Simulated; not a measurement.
A set of 12 reactions (hydrogenolysis), with CCSD(T)/CBS values in kJ/mol:

```csv
reaction,ΔE
`CC[SiH](N)[SiH3]` + H₂ → `CC[SiH2][SiH3]` + NH₃,21.9
`N#[C][GaH][F]` + H₂ → `[F][GaH2]` + `C#N`,21.8
`O[SiH](Cl)CCl` + H₂ → `O[SiH2]CCl` + HCl,92.3
`C[S][AlH][O][InH2]` + H₂ → `C[S][AlH2]` + `[OH][InH2]`,136.3
`C[Si](C)(F)BF` + H₂ → `B[Si](C)(C)F` + H–F,115.0
`CC#CCC` + H₂ → `CC#CC` + CH₄,-68.6
`C[O][Al]([OH])[SiH3]` + H₂ → `[OH][AlH][SiH3]` + CH₃OH,123.4
`FC[C@@H]1O[C@H]1F` + H₂ → `FCC1CO1` + H–F,-81.7
`C[SiH](S)S` + H₂ → `S[SiH2]S` + CH₄,-13.2
`BC(B)O[SiH3]` + H₂ → `BCO[SiH3]` + BH₃,3.2
`C[C]1(F)[CH2][GeH2]1` + H₂ → `C[CH]1[CH2][GeH2]1` + H–F,-105.0
`C[N](C)[SnH]([OH])[F]` + H₂ → `[OH][SnH2][F]` + `CNC`,-8.6
```

Isolated molecules relaxed with PBE0-D4/def2-TZVP; ΔE leaves out vibrations. CBS: MP2 limit from def2 TZ/QZ plus the TZ coupled-cluster correction, frozen cores. This one scheme is used for every species. DFT in def2-TZVPP. B3LYP here is the variant with VWN-RPA as its local correlation; programs differ in this. def2 core potentials past Kr. For Ga, Ge, In, Sn outer-core shells are correlated without core-valence functions, which leaves a few kJ/mol of doubt a bond. Scalar relativity is left out up to krypton. One conformer a species, not always the lowest.

Task: Give the mean, mean absolute and largest difference (level minus CCSD(T)/CBS, kJ/mol) for: PBE-D4, B3LYP-D4, ωB97M-V, B2PLYP, PBE, r2SCAN, PBE0, HF/def2-TZVPP, CCSD/def2-TZVPP, CCSD(T)/def2-TZVPP, HF/def2-QZVPP, SCS-MP2/def2-QZVPP, MP2/CBS(def2), CCSD/CBS(def2). (An estimate is asked.)

Result: Computed: 
```json
{"level": "PBE-D4", "mean": "2.3", "mean absolute": "8.5", "largest": "18.9"}
{"level": "B3LYP-D4", "mean": "1.4", "mean absolute": "5.7", "largest": "16.3"}
{"level": "ωB97M-V", "mean": "1.1", "mean absolute": "5.5", "largest": "13.6"}
{"level": "B2PLYP", "mean": "-2.2", "mean absolute": "6.2", "largest": "-15.1"}
{"level": "PBE", "mean": "-2.5", "mean absolute": "11.2", "largest": "-21.0"}
{"level": "r2SCAN", "mean": "3.8", "mean absolute": "7.3", "largest": "19.7"}
{"level": "PBE0", "mean": "-6.0", "mean absolute": "9.2", "largest": "-24.8"}
{"level": "HF/def2-TZVPP", "mean": "-15.9", "mean absolute": "16.7", "largest": "-41.5"}
{"level": "CCSD/def2-TZVPP", "mean": "-4.9", "mean absolute": "5.2", "largest": "-14.0"}
{"level": "CCSD(T)/def2-TZVPP", "mean": "-0.9", "mean absolute": "2.8", "largest": "-6.6"}
{"level": "HF/def2-QZVPP", "mean": "-15.7", "mean absolute": "16.4", "largest": "-40.8"}
{"level": "SCS-MP2/def2-QZVPP", "mean": "0.1", "mean absolute": "2.4", "largest": "-6.9"}
{"level": "MP2/CBS(def2)", "mean": "4.3", "mean absolute": "6.6", "largest": "10.2"}
{"level": "CCSD/CBS(def2)", "mean": "-4.1", "mean absolute": "4.1", "largest": "-7.5"}
```

The largest T1 diagnostic in the set is 0.017, for `[OH][InH2]` (customary mark 0.02).

CCSD(T)/CBS is a level of theory with its own doubt, and the functionals carry their triple-zeta basis error, so these figures describe this set and don't rank the functionals.

Wall-clock times of runs on species here (2 to 16 atoms): PBE-D4/def2-TZVPP single point (34 runs), 0.1 to 10 s each on 2 to 4 threads, plus one NVIDIA H100 GPU for 3 of the runs; B3LYP-D4/def2-TZVPP single point (34 runs), 0.1 to 14 s each on 2 to 4 threads, plus one NVIDIA H100 GPU for 3 of the runs; B97M-V/def2-TZVPP single point (27 runs), 0.15 to 18 s each on 2 to 4 threads, plus one NVIDIA H100 GPU for one of the runs; wB97M-V/def2-TZVPP single point (34 runs), 0.15 to 23 s each on 2 to 4 threads, plus one NVIDIA H100 GPU for 3 of the runs; MP2/def2-QZVPP single point (24 runs), 5 to 53 s each on 2 to 4 threads, plus one NVIDIA H100 GPU for 3 of the runs; PBE0-D4/def2-TZVP vibrational analysis (27 runs), 0.15 s to 4.1 min each on 2 to 4 threads, plus one NVIDIA H100 GPU for one of the runs. They ran on various AMD EPYC, Arm Neoverse and Intel Xeon processors (where recorded). Some hosts and some GPUs were shared with other jobs. The program was a development build.
